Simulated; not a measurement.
Species: Ds. Configuration: [Rn] 5f14 6d9 7s1 (a chosen configuration; the ground configuration is not known). Method: scalar-relativistic Kohn-Sham, exchange-only PBE, spin-polarised, spherical densities, finite nucleus; open shells are filled with parallel spins first (spin-orbit coupling, left out, can overturn this in heavy ions); Fermi nuclear charge, rms radius 6.05 fm (estimated from 0.836 A^(1/3) + 0.57 fm); computed with a radial shooting solver on a logarithmic mesh with Libxc functionals.

Radial electron density D(r) = 4 pi r^2 rho(r):

```
   r/bohr * D(r) (the largest magnitude, 229, reaches the edge; | marks zero)
 0.001371 |                   *
 0.001609 |                      *
 0.001888 |                         *
 0.002198 |                            *
 0.002579 |                               *
 0.003027 |                                  *
 0.003524 |                                     *
 0.004135 |                                       *
 0.004853 |                                        *
 0.005649 |                                        *
  0.00663 |                                        *
 0.007718 |                                      *
 0.009057 |                                    *
  0.01063 |                                   *
  0.01237 |                                  *
  0.01452 |                                  *
  0.01704 |                                     *
  0.01984 |                                          *
  0.02328 |                                               *
  0.02732 |                                                    *
   0.0318 |                                                      *
  0.03732 |                                                    *
  0.04345 |                                                *
  0.05099 |                                            *
  0.05983 |                                           *
  0.06965 |                                              *
  0.08174 |                                                    *
  0.09592 |                                                      *
   0.1117 |                                                 *
    0.131 |                                         *
   0.1526 |                                    *
    0.179 |                                     *
   0.2101 |                                         *
   0.2446 |                                       *
    0.287 |                              *
   0.3368 |                     *
   0.3921 |                *
   0.4601 |                *
     0.54 |                *
   0.6286 |              *
   0.7377 |          *
   0.8588 |       *
    1.008 |     *
    1.183 |    *
    1.377 |  *
    1.616 | *
    1.896 | *
    2.207 |*
     2.59 |*
     3.04 *
    3.539 *
    4.153 *
    4.835 *
    5.673 *
    6.658 *
    7.751 *
    9.096 *
```

D(r) has 5 maxima, at r = 0.00556, 0.0321, 0.0929, 0.219, 0.507 bohr, and minima at 0.0127, 0.0570, 0.159, 0.421 bohr, inside which lie 1.78, 10.56, 30.27, 62.91 electrons.

The run behind this took 0.38 s (wall time) on one thread (processor not recorded).
